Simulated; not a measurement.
A set of 12 reactions (substitution), with CCSD(T)/CBS values in kJ/mol:

```json
{"reaction": "`C[SiH](N)[AlH2]` + `[O]=[Mo]([OH])([OH])([Cl])[Cl]` → `C[O][Mo](=[O])([OH])([Cl])[Cl]` + `N[SiH2][AlH2]`", "ΔE": "68.1"}
{"reaction": "`CBCS` + `C=C(O)S` → `C=C(S)OC` + `BCS`", "ΔE": "115.7"}
{"reaction": "`NC(S)N[SiH3]` + H–F → `NC(F)S` + `N[SiH3]`", "ΔE": "18.3"}
{"reaction": "`O=CB(O)O` + `OC[SiH2]O` → `O=CO[SiH2]CO` + `OBO`", "ΔE": "-25.7"}
{"reaction": "`CCCC(C)=O` + `CCO` → `CCCOCC` + `CC=O`", "ΔE": "58.8"}
{"reaction": "`COC=N` + `C#CO` → `C#COC=N` + CH₃OH", "ΔE": "28.7"}
{"reaction": "`CC(C)[Si]O` + `[NH2][AlH][Cl]` → `CC(C)[NH][AlH][Cl]` + `O[SiH]`", "ΔE": "55.9"}
{"reaction": "`C=C(F)S` + NH₃ → `C=C(N)S` + H–F", "ΔE": "-38.1"}
{"reaction": "`N=C(Cl)CO` + `N[SiH2]S` → `OCN[SiH2]S` + `N=CCl`", "ΔE": "43.0"}
{"reaction": "`CC(C)CCl` + `O[Si](Cl)(Cl)Cl` → `CO[Si](Cl)(Cl)Cl` + `CCCCl`", "ΔE": "57.4"}
{"reaction": "`[CH3][In]([CH3])[CH3]` + `CNCO` → `CN(C)CO` + `[CH3][InH][CH3]`", "ΔE": "43.4"}
{"reaction": "`COC=N` + `FB(F)[SeH]` → `C[Se]B(F)F` + `N=CO`", "ΔE": "-42.2"}
```

Program: an electronic-structure code. Geometries: PBE0-D4/def2-TZVP. ΔE: electronic, gas phase. CCSD(T)/CBS adds triple-zeta CCSD(T) − MP2 to the extrapolated MP2 energy (def2 sets, frozen cores). This one scheme is used for every species. Functionals use def2-TZVPP. B3LYP here is the variant with VWN-RPA as its local correlation; programs differ in this. Elements past krypton have def2 core potentials. For In, Mo, Se outer-core shells are correlated without core-valence functions, which leaves a few kJ/mol of doubt a bond. Scalar relativity is left out up to krypton. One conformer a species, not always the lowest. Close contacts that the SMILES don't draw, and that count in the energies: S···B 2.15 Å in `CBCS`.

Task: Give the mean, mean absolute and largest difference (level minus CCSD(T)/CBS, kJ/mol) for: PBE-D4, r2SCAN-D4, B3LYP-D4, ωB97X-V, B2PLYP, PBE0, HF/def2-TZVPP, SCS-MP2/def2-TZVPP, CCSD/def2-TZVPP, CCSD(T)/def2-TZVPP, HF/def2-QZVPP, MP2/def2-QZVPP, MP2/CBS(def2), CCSD/CBS(def2). (Best estimate.)

Result: Computed: 
```
             level  mean  mean absolute  largest
            PBE-D4  -1.0            5.0     13.0
         r2SCAN-D4  -0.8            5.9    -17.2
          B3LYP-D4  -4.2            6.5    -12.2
           ωB97X-V  -3.7            7.1    -16.0
            B2PLYP  -3.3            5.4    -15.9
              PBE0  -0.8            4.8    -16.6
     HF/def2-TZVPP  -9.7           15.3    -42.3
SCS-MP2/def2-TZVPP  -2.6            2.8     -6.2
   CCSD/def2-TZVPP  -2.2            3.8     -7.7
CCSD(T)/def2-TZVPP  -1.7            2.6     -4.6
     HF/def2-QZVPP  -9.8           15.4    -43.1
    MP2/def2-QZVPP   1.4            4.5     -9.4
     MP2/CBS(def2)   2.2            5.4    -11.0
    CCSD/CBS(def2)  -0.6            1.6     -6.1
```

The largest T1 diagnostic in the set is 0.024, for `[O]=[Mo]([OH])([OH])([Cl])[Cl]` (customary mark 0.02).

CCSD(T)/CBS is a level of theory with its own doubt, and the functionals carry their triple-zeta basis error, so these figures describe this set and don't rank the functionals.

Wall times of runs on species here (2 to 18 atoms): PBE-D4/def2-TZVPP single point (46 runs), 0.2 to 23 s each on 2 to 4 threads, plus one NVIDIA H100 GPU for 4 of the runs; B3LYP-D4/def2-TZVPP single point (46 runs), 0.25 to 11 s each on 2 to 4 threads, plus one NVIDIA H100 GPU for 4 of the runs; wB97X-V/def2-TZVPP single point (46 runs), 0.4 to 16 s each on 2 to 4 threads, plus one NVIDIA H100 GPU for 4 of the runs; MP2/def2-QZVPP single point (36 runs), 4.4 to 55 s each on 2 to 4 threads, plus one NVIDIA H100 GPU for 5 of the runs; CCSD(T)/def2-QZVPP single point (8 runs), 0.75 s to 9.2 min each on 2 to 4 threads, plus one NVIDIA H100 GPU for one of the runs; PBE0-D4/def2-TZVP vibrational analysis (37 runs), 1.2 s to 6 min each on 2 to 4 threads, plus one NVIDIA H100 GPU for one of the runs. They ran on various AMD EPYC, Arm Neoverse and Intel Xeon processors (where recorded). Some hosts and some GPUs were shared with other jobs. The program was a development build.
